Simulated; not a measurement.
The same path of Cl2FH3Si2 + H2 (10 atoms, charge 0, multiplicity 1) was run twice with different band settings. Lost on the way: Si1–Si2, H9–H10. Made: Si1–H9, Si2–H10.

These are results of an electronic-structure code, RKS B3LYP-D4/def2-SVP, not measurements.

Relaxed end points:

```xyz
10
Properties=species:S:1:pos:R:3
Si -0.320 -0.335 0.098
Si -0.286 -0.315 2.435
H -1.666 -0.568 2.936
H 0.642 -1.376 2.916
H 0.186 1.025 2.876
Cl 1.577 -0.084 -0.686
Cl -1.561 1.137 -0.643
F -0.873 -1.754 -0.460
H 2.138 2.380 0.935
H 2.153 2.942 1.449
```

```xyz
10
Properties=species:S:1:pos:R:3
Si 0.662 0.316 -0.747
Si -0.182 0.295 3.201
H -1.437 -0.427 2.854
H 0.978 -0.638 3.167
H -0.303 0.875 4.570
Cl 1.009 -0.574 -2.560
Cl -0.817 1.721 -0.926
F 0.140 -0.829 0.271
H 1.899 0.905 -0.208
H 0.041 1.407 2.232
```

Common settings: movable images 5; climbing image yes; optimiser quadratic models (default); start path through a guess of the saddle point; force threshold 0.05 eV/Å; iteration limit 60; end points relaxed.

| run | spring |
| --- | --- |
| 1 | 5.0 eV/Å² |
| 2 | 20.0 eV/Å² |

(1) What does each run give, and how far can it be trusted?

Answers

(1) Run 1: converged after 26 iterations, highest image 2.790 eV above the first end. Neighbouring images differ by up to 2.6 eV, so the band resolves the path poorly. A vibrational analysis at the climbing image gives one clearly imaginary mode, 1426i cm⁻¹: a first-order saddle point.
Run 2: converged after 29 iterations, highest image 2.790 eV above the first end. Neighbouring images differ by up to 2.6 eV, so the band resolves the path poorly. Another band between the same ends (5 images) ends at a top of the same energy, where a vibrational analysis finds 1 clearly imaginary mode.
The orbitals stay closed-shell, which can raise the energy where a bond breaks towards radicals; this wasn't checked here.

Wall-clock times: B3LYP-D4/def2-SVP relaxation (2 runs, 10 atoms), 25 to 31 s each; B3LYP-D4/def2-SVP vibrational analysis, 66 s; B3LYP-D4/def2-SVP path search (2 runs, 10 atoms), 3.5 to 3.9 min each. They ran on 4 threads of Arm Neoverse V1. Launch command: `dft run input.yaml --threads 4 --pin off --max-ram 5120MiB --backend cpu --events-out ev --progress --plain --runs-dir out`. This isn't a like-for-like benchmark. The hosts were shared, so the times are rough. The program was a development build.
